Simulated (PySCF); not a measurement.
Ranking problems on computed properties.

Species are written as SMILES; each is one conformer at its optimised geometry, gas phase, non-relativistic unless stated. Electronic properties by PySCF.

Dipoles, sizes and rotational constants follow the conformer. The torsions of the flexible species, by atom-mapped SMILES:
- `[N:1]#[C:2][Si@H:3]([SiH3:4])[O:5][CH2:6][CH2:7][OH:8]`: C2–Si3–O5–C6 173°, Si3–O5–C6–C7 47°, O5–C6–C7–O8 -63°, H–O8–C7–C6 169°
- `[CH3:1]/[C:2]([F:3])=[P:4]\[c:5]1[cH:6][cH:7][cH:8][s:9]1`: C2–P4–C5–C6 -156°
- `[CH:1]#[C:2][Si@@H:3]([O:4][CH:5]=[O:6])[S:7][CH3:8]`: C2–Si3–O4–C5 -67°, Si3–O4–C5–O6 -1°, C2–Si3–S7–C8 58°
- `[CH3:1][N:2]([CH3:3])[SiH:4]([PH2:5])[PH2:6]`: C1–N2–Si4–P5 -156°, H–P5–Si4–N2 -59°, H–P5–Si4–N2 34°, H–P6–Si4–N2 -166°, H–P6–Si4–N2 101°
- `[CH3:1][CH2:2][OH:3]`: H–O3–C2–C1 -56°

The conformers of `N#CC1=CC[SiH2]OC1`, `NC[C@@H]1[SiH2]O[SiH2]C1=O` and `N#C[C@@H]1C=C[SiH2]OC1` aren't listed.

Problem. Rank by HOMO energy, highest first (B3LYP/def2-SVPD at GFN2-xTB geometries).
A. `N#C[Si@@H](OCCO)[SiH3]`
B. `N#CC1=CC[SiH2]OC1`
C. `C/C(F)=P\c1cccs1`
D. `S(C)[Si@@H](C#C)OC=O`
E. `NC[C@@H]1[SiH2]O[SiH2]C1=O`

Solution. C (-6.18 eV), E (-6.58 eV), D (-6.93 eV), B (-7.52 eV), A (-7.99 eV).

Problem. Give the two extremes of that set in hartree.

Solution. `N#C[Si@H]([SiH3])OCCO`: -0.294 Eh; `C/C(F)=P\c1cccs1`: -0.227 Eh.

Problem. Rank by static isotropic polarisability, highest first (B3LYP/def2-SVPD at GFN2-xTB geometries).
A. `C1(F)=C(C)[C@@]1(F)C` (C5H6F2)
B. `C#C[Si@@H](OC=O)SC` (C4H6O2SSi)
C. `CN(C)[SiH](P)P` (C2H11NP2Si)
D. `[SiH3][Si@@H](C#N)OCCO` (C3H9NO2Si2)
E. `C(C)O` (C2H6O)
F. `N#C[C@@H]1C=C[SiH2]OC1` (C5H7NOSi)

Solution. C (115.9 au), D (102.1 au), B (97.4 au), F (86.4 au), A (59.8 au), E (33.0 au).

Problem. Rank by lowest singlet excitation, highest first (TDDFT B3LYP/def2-SVPD at GFN2-xTB geometries).
A. `CN(C)[SiH](P)P` (C2H11NP2Si)
B. `N#CC1=CC[SiH2]OC1` (C5H7NOSi)
C. `CCO` (C2H6O)
D. `C/C(F)=P\c1cccs1` (C6H6FPS)
E. `NC[C@@H]1[SiH2]O[SiH2]C1=O` (C3H9NO2Si2)
F. `CC1=C(F)[C@@]1(C)F` (C5H6F2)
G. `C#C[Si@@H](OC=O)SC` (C4H6O2SSi)
H. `[SiH3][Si@H](OCCO)C#N` (C3H9NO2Si2)

Solution. C (6.74 eV), F (6.55 eV), H (6.00 eV), B (5.51 eV), A (5.19 eV), G (4.85 eV), D (4.05 eV), E (3.28 eV).

Problem. Give the two extremes of that set as wavelengths.

Solution. `NC[C@@H]1[SiH2]O[SiH2]C1=O`: 378 nm; `CCO` (ethanol): 184 nm.

Problem. Rank by lowest triplet excitation (Tamm–Dancoff), lowest first (TDA B3LYP/def2-SVPD at GFN2-xTB geometries).
A. `N#C[Si@H]([SiH3])OCCO` (C3H9NO2Si2)
B. `N#CC1=CC[SiH2]OC1` (C5H7NOSi)
C. `CCO` (C2H6O)
D. `N#C[C@@H]1C=C[SiH2]OC1` (C5H7NOSi)
E. `C/C(F)=P\c1cccs1` (C6H6FPS)
F. `C#C[Si@@H](OC=O)SC` (C4H6O2SSi)
G. `NC[C@@H]1[SiH2]O[SiH2]C1=O` (C3H9NO2Si2)
H. `CC1=C(F)[C@@]1(C)F` (C5H6F2)

Solution. E (2.37 eV), G (2.69 eV), B (3.56 eV), D (4.29 eV), F (4.66 eV), H (5.03 eV), A (5.54 eV), C (6.47 eV).

Problem. Give the two extremes of that set in kJ/mol.

Solution. `C/C(F)=P\c1cccs1`: 228 kJ/mol; `CCO` (ethanol): 624 kJ/mol.

Problem. Rank by electronic spatial extent ⟨r²⟩ about the centre of nuclear charge, lowest first (B3LYP/def2-SVPD at GFN2-xTB geometries).
A. `C/C(F)=P\C1=CC=CS1` (C6H6FPS)
B. `CCO` (C2H6O)
C. `N#C[Si@H]([SiH3])OCCO` (C3H9NO2Si2)
D. `CN(C)[SiH](P)P` (C2H11NP2Si)
E. `O=CO[Si@H](C#C)SC` (C4H6O2SSi)

Solution. B (195 bohr²), D (1336 bohr²), E (1517 bohr²), C (1565 bohr²), A (1735 bohr²).

Problem. Rank by HOMO–LUMO gap, highest first (B3LYP/def2-SVPD at GFN2-xTB geometries).
A. `N#C[Si@H]([SiH3])OCCO` (C3H9NO2Si2)
B. `CC1=C(F)[C@@]1(C)F` (C5H6F2)
C. `P[SiH](P)N(C)C` (C2H11NP2Si)
D. `CCO` (C2H6O)
E. `C#C[Si@@H](OC=O)SC` (C4H6O2SSi)
F. `N#C[C@@H]1C=C[SiH2]OC1` (C5H7NOSi)

Solution. D (7.93 eV), B (7.55 eV), A (7.02 eV), F (6.84 eV), C (6.05 eV), E (5.89 eV).

Run times: 9 timed runs behind this (TDDFT B3LYP/def2-SVPD; inputs of 9 to 17 atoms) needed 6.2 s to 2.1 min of wall time each (median 74 s), on one thread of various Arm Neoverse and Intel Xeon processors (where recorded). Some hosts were shared with other jobs.
